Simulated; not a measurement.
Values are calculated unless marked as measured or tabulated.
Species: the cerium ion Ce+. Configuration: [Kr] 4d10 4f1 5p6 5d2 5f2 (not the ground configuration).

Level of theory: Dirac Kohn-Sham, PW91, spin-unpolarised, spherical densities, point nucleus; open shells fill j = l - 1/2 first (a radial shooting solver on a logarithmic mesh with Libxc functionals).

Energy parts (hartree):
part                       energy
total                  -8862.4616
kinetic                 9508.5328
electron-nucleus      -21545.2957
Hartree                 3384.7006
exchange-correlation    -210.3993

Orbitals (lengths in bohr, moments of r in powers of bohr; r(90%) holds 90 % of the orbital's charge):
orbital  occ.  eigenvalue (hartree)  r(90%)      <r^2>      <r>
1s1/2       2             -1479.624  0.0443  0.0008207  0.02457
2s1/2       2             -237.4749   0.163    0.01300   0.1047
2p1/2       2             -224.2627   0.145   0.009532  0.08794
2p3/2       4             -207.8432   0.153    0.01079  0.09414
3s1/2       2             -51.74938   0.409    0.08862   0.2783
3p1/2       2             -46.15427   0.403    0.08351   0.2680
3p3/2       4             -42.92756   0.420    0.09105   0.2802
3d3/2       4             -33.14298   0.394    0.07455   0.2513
3d5/2       6             -32.45006   0.399    0.07669   0.2551
4s1/2       2             -11.08730   0.915     0.4577   0.6369
4p1/2       2              -9.00838   0.953     0.4886   0.6555
4p3/2       4              -8.31380   0.992     0.5295   0.6826
4d3/2       4              -4.89768    1.10     0.6281   0.7363
4d5/2       6              -4.77556    1.12     0.6442   0.7458
4f5/2       1              -0.93559    1.68      1.271    1.005
4f7/2       0              -0.92216    1.70      1.291    1.012
5p1/2       2              -1.56061    2.35      2.987    1.629
5p3/2       4              -1.44679    2.45      3.240    1.697
5d3/2       2              -0.62787    3.33      5.763    2.244
5d5/2       0              -0.61470    3.38      5.913    2.273
5f5/2       2              -0.11680    9.42      45.21    6.280
5f7/2       0              -0.11656    9.44      45.43    6.297

The highest occupied level is 5f5/2 at -3.178 eV. The configuration is held as typed, so some empty levels lie below it. The density falls to 0.001 e/bohr^3 at r = 5.39 bohr. Summed over all electrons, <r^2> = 134.1 bohr^2, which gives a Langevin (diamagnetic) susceptibility term of -106 x 10^-6 cm^3/mol.

The run behind this took 0.18 s (wall time) on one thread (processor not recorded).
